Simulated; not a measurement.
Species: the nitrogen ion N2.5+. Configuration: [He] 2s2 2p(up 0.5, down 0) (fractional occupations, a model configuration).

Method: non-relativistic Kohn-Sham, r2SCAN, spin-polarised, spherical densities, point nucleus; meta-GGA in the generalised Kohn-Sham scheme; computed with a radial shooting solver on a logarithmic mesh with Libxc functionals.

Energy parts (Ry):
total: -104.22076
kinetic: 104.01814
electron-nucleus: -229.99772
Hartree: 32.71013
exchange-correlation: -10.95130

Orbitals (lengths in bohr, moments of r in powers of bohr; r(max) is where P^2 peaks):
| orbital | occ. | eigenvalue (Ry) | r(max) |
|---|---|---|---|
| 1s up | 1 | -32.45289 | 0.1484 |
| 1s down | 1 | -32.40954 | 0.1483 |
| 2s up | 1 | -4.39739 | 0.9394 |
| 2s down | 1 | -4.26285 | 0.9468 |
| 2p up | 0.5 | -3.47391 | 0.8419 |
| 2p down | 0 | -3.34323 | 0.8563 |

The highest occupied level is 2p up at -47.265 eV. Summed over all electrons, <r^2> = 3.922 bohr^2, which gives a Langevin (diamagnetic) susceptibility term of -3.11 x 10^-6 cm^3/mol. The density falls to 0.001 e/bohr^3 at r = 2.54 bohr. Spin moment in Bohr magnetons: 0.5. The spin density at the nucleus is 0.0167 e/bohr^3 (1s -0.2150, 2s 0.2317), a Fermi contact field of 0.875 T.

The run behind this took 0.09 s (wall time) on one thread (processor not recorded).
